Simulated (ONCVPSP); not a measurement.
## Pseudopotential generation for Cu (Z = 29): ONCV, PBE, non-relativistic.

ONCVPSP 4.0.1 input, shortened (lines: element, Z, core and valence counts, functional; n l f; lmax; l rc ep ncon nbas qcut; lloc lpopt rc5 dvloc0; l nproj debl; icmod fcfact rcfact), PBE, non-relativistic:

```
  Cu 29.00    3    4        4      upf
    1    0    2.00
    2    0    2.00
    2    1    6.00
    3    0    2.00
    3    1    6.00
    3    2   10.00
    4    0    1.00
    2
    0    1.45    0.00    4    8    7.40
    1    0.90    0.00    4    9   18.70
    2    1.45    0.00    4    9    9.20
    4    5    0.85    0.00
    0    2    1.80
    1    1    1.20
    2    2    0.30
    3    5.00    1.50
```

All-electron outer shells of the reference configuration (PBE, non-relativistic, ld1.x):

```csv
shell,level (eV),outermost node (bohr),outermost maximum (bohr)
2p,-911.62,–,0.16
3s,-110.95,0.29,0.62
3p,-71.10,0.26,0.63
3d,-5.21,–,0.60
4s,-4.44,0.90,2.33
```

Q: Estimate the cutoffs (Ha) at which the residual kinetic energy of the hardest occupied pseudo-wave falls to 1 and 0.1 mHa per electron.

A: 86 Ha and 109 Ha.

Q: Does the potential have ghost states?

A: No bound ghost flagged; no localised positive-energy state flagged.

Q: Which valence shell sets the plane-wave cutoff?

A: 3p: 86 Ha for 1 mHa per electron, against 40 Ha for 3d.

Its largest configuration-test error is +44 meV (3s2 3p6 3d9 4s2). 1 of 4 tests not solved or not reliable.

Cost: the ONCVPSP run behind this took 6.2 s (wall time) on one thread (processor not recorded).
